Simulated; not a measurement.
A made-up structure of C₂H₅BCl (charge +1), closed shell:

| atom | x (Å) | y (Å) | z (Å) |
| --- | --- | --- | --- |
| C1 | 0.0688 | 0.8439 | -0.0394 |
| C2 | -0.7080 | -0.0881 | -0.5016 |
| B3 | 0.5408 | -0.5955 | 0.3493 |
| Cl4 | -0.2573 | -1.1269 | 1.5285 |
| H5 | 1.1142 | 1.0030 | -0.4958 |
| H6 | -0.3088 | 1.4465 | 0.8430 |
| H7 | -1.7914 | -0.2108 | -0.1053 |
| H8 | -0.3959 | -0.6318 | -1.4927 |
| H9 | 1.7376 | -0.6404 | -0.0859 |

It is relaxed with PBE-D4/def2-SVP and then PBE0-D4/def2-TZVP. Atoms count as bonded within 1.22 times the sum of their covalent radii (H–H: 0.88 Å). The end point is not checked to be a true minimum.

(1) Does its bonding change? (Judge from chemistry; the calculation decides.)

Answers

(1) Computed: Yes. Formed: none; broken: C1–B3.

Where it ends: The first stage lowers the energy by 3.05 eV in 26 steps. It ends as C₂H₅BCl ([CH2][CH2][BH][Cl]), total charge +1:
| atom | x (Å) | y (Å) | z (Å) |
| --- | --- | --- | --- |
| C1 | 0.0035 | 1.1389 | -0.1853 |
| C2 | -0.6725 | -0.0016 | -0.4933 |
| B3 | 0.5592 | -0.8845 | 0.4583 |
| Cl4 | -0.1074 | -1.7673 | 1.7167 |
| H5 | 0.9520 | 1.3857 | -0.6562 |
| H6 | -0.3601 | 1.8148 | 0.5854 |
| H7 | -1.6612 | -0.1874 | -0.0892 |
| H8 | -0.3779 | -0.5764 | -1.3835 |
| H9 | 1.6645 | -0.9222 | 0.0469 |

Labels in which every atom is bracketed show which atoms are joined, not bond orders.

For scale, one of the runs: PBE0-D4/def2-TZVP relaxation, 160 basis functions, launched by `dft run in.yaml --threads 2 --pin off --events-out ev --progress --plain --max-ram 4352MiB`. The run took about 41 s on 2 CPU threads of an AMD EPYC 7B13 (shared host).
